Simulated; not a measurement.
Program: an electronic-structure code.

input.yaml

```yaml
crystal:
  periodic: [false, false, false]
  atoms:
    - { symbol: Ge, position_ang: [0.000335, 0.0, -0.214662] }
    - { symbol: H, position_ang: [0.000194, 0.0, 1.325923] }
    - { symbol: H, position_ang: [1.452668, 0.0, -0.72674] }
    - { symbol: H, position_ang: [-0.725724, 1.257699, -0.726992] }
    - { symbol: H, position_ang: [-0.725724, -1.257699, -0.726992] }
    - { symbol: H, position_ang: [-0.00015, 0.0, 4.080862] }
magnetization:
  spin_polarized: true
  initial_magnetization: 1
basis:
  gaussian: { orbitals: def2-SVP }
hamiltonian:
  xc: b3lyp
neb:
  order_check: false
  images: 7
  f_tol: 0.03
  max_iterations: 8
  max_displacement: 0.5
  optimiser: lbfgs
  final_atoms:
    - { symbol: Ge, position_ang: [0.00057291, 0.0, -0.61932418] }
    - { symbol: H, position_ang: [-2.734e-05, 0.0, 3.08614685] }
    - { symbol: H, position_ang: [1.47102561, 0.0, -1.10128603] }
    - { symbol: H, position_ang: [-0.73481438, 1.273532, -1.10082025] }
    - { symbol: H, position_ang: [-0.73481438, -1.273532, -1.10082025] }
    - { symbol: H, position_ang: [-0.00034343, 0.0, 3.84750286] }
  initial_path:
    images:
      - { positions_ang: [[0.000335, 0.0, -0.214662], [0.000194, 0.0, 1.325923], [1.452668, 0.0, -0.72674], [-0.725724, 1.257699, -0.726992], [-0.725724, -1.257699, -0.726992], [-0.00015, 0.0, 4.080862]] }
      - { positions_ang: [[0.00025044, 0.0, -0.16099654], [0.00014745, 0.0, 1.44444221], [1.4548994, 0.0, -0.67410728], [-0.7267946, 1.25947425, -0.67429292], [-0.7267946, -1.25947425, -0.67429292], [-0.00010908, 0.0, 3.75064646]] }
      - { positions_ang: [[0.00016588, 0.0, -0.10733108], [0.00010089, 0.0, 1.56296142], [1.4571308, 0.0, -0.62147456], [-0.7278652, 1.2612495, -0.62159385], [-0.7278652, -1.2612495, -0.62159385], [-6.816e-05, 0.0, 3.42043092]] }
      - { positions_ang: [[8.132e-05, 0.0, -0.05366562], [5.434e-05, 0.0, 1.68148063], [1.4593622, 0.0, -0.56884184], [-0.7289358, 1.26302475, -0.56889477], [-0.7289358, -1.26302475, -0.56889477], [-2.725e-05, 0.0, 3.09021538]] }
      - { positions_ang: [[-3.24e-06, 0.0, -1.7e-07], [7.79e-06, 0.0, 1.79999983], [1.46159359, 0.0, -0.51620912], [-0.73000641, 1.2648, -0.51619569], [-0.73000641, -1.2648, -0.51619569], [1.367e-05, 0.0, 2.75999983]] }
      - { positions_ang: [[0.0001408, 0.0, -0.15483117], [-9.9e-07, 0.0, 2.12153659], [1.4639516, 0.0, -0.66247835], [-0.7312084, 1.266983, -0.66235183], [-0.7312084, -1.266983, -0.66235183], [-7.56e-05, 0.0, 3.03187559]] }
      - { positions_ang: [[0.00028484, 0.0, -0.30966217], [-9.78e-06, 0.0, 2.44307334], [1.4663096, 0.0, -0.80874758], [-0.73241039, 1.269166, -0.80850797], [-0.73241039, -1.269166, -0.80850797], [-0.00016488, 0.0, 3.30375135]] }
      - { positions_ang: [[0.00042887, 0.0, -0.46449318], [-1.856e-05, 0.0, 2.76461009], [1.4686676, 0.0, -0.9550168], [-0.73361238, 1.271349, -0.95466411], [-0.73361238, -1.271349, -0.95466411], [-0.00025415, 0.0, 3.5756271]] }
      - { positions_ang: [[0.00057291, 0.0, -0.61932418], [-2.734e-05, 0.0, 3.08614685], [1.47102561, 0.0, -1.10128603], [-0.73481438, 1.273532, -1.10082025], [-0.73481438, -1.273532, -1.10082025], [-0.00034343, 0.0, 3.84750286]] }
  spring: -5.0
```

Run as:

```bash
$ dft run input.yaml --threads 2 --pin off --max-ram 3072MiB --backend cpu --events-out ev --progress --plain --runs-dir out
```

Q: Does this input run?

A: The program refused the input.

```
Error: invalid value for `neb.spring`: must be finite and > 0; got -5 eV/Å²
```

The B3LYP/def2-SVP path search behind this (6 atoms in its input) lasted 0.03 s of wall time on 2 threads of Intel Xeon Platinum 8259CL (Skylake/Cascade Lake). The host was shared, so the time is rough. The program was a development build.
